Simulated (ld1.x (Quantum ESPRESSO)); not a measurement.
**Pseudopotential generation for lanthanum (La): TM, LDA (PZ), scalar-relativistic.**

- Element: lanthanum
- Generator: ld1.x (Quantum ESPRESSO) 7.5
- Type: norm-conserving Troullier–Martins (Kleinman–Bylander form)
- Functional: LDA (PZ)
- Relativity: scalar-relativistic
- Frozen core: [Kr] 4d10
- Valence charge: 11
- Reference configuration: 4f0 5s2 5p6 5d1 6s1 6p0 (charge +1)
- Partial waves: 5s (bound): rc 2.75 bohr; 5p (bound): rc 1.80 bohr; 5d (bound): rc 3.65 bohr; 4f (bound, empty): rc 1.55 bohr
- Local potential: the f channel
- Core correction: none

Occupied shells without a wave of their own: 6s. They enter only through the test configuration that unscreens the potential.

All-electron outer shells of the reference configuration (LDA (PZ), scalar-relativistic, ld1.x):

```tsv
shell	level (eV)	outermost node (bohr)	outermost maximum (bohr)
4p	-205.54	0.34	0.63
4d	-109.76	0.32	0.68
5s	-44.96	0.77	1.41
5p	-28.34	0.83	1.58
4f	-10.48	–	0.75
5d	-8.69	0.95	2.19
6s	-8.60	1.85	3.56
6p	-5.56	2.17	4.40
```

Q: Is a potential produced?

A: No. ld1.x (Quantum ESPRESSO) 7.5 stopped with "run_pseudo: Errors in PS-KS equation": the pseudo-atom solver did not find the valence states with the expected number of nodes, which is the usual sign of a ghost state. Before that it printed "Warning: n=2, l=0 expected 1 nodes, found 2".

The calculation behind this lasted 0.81 s of wall time on one thread (processor not recorded).
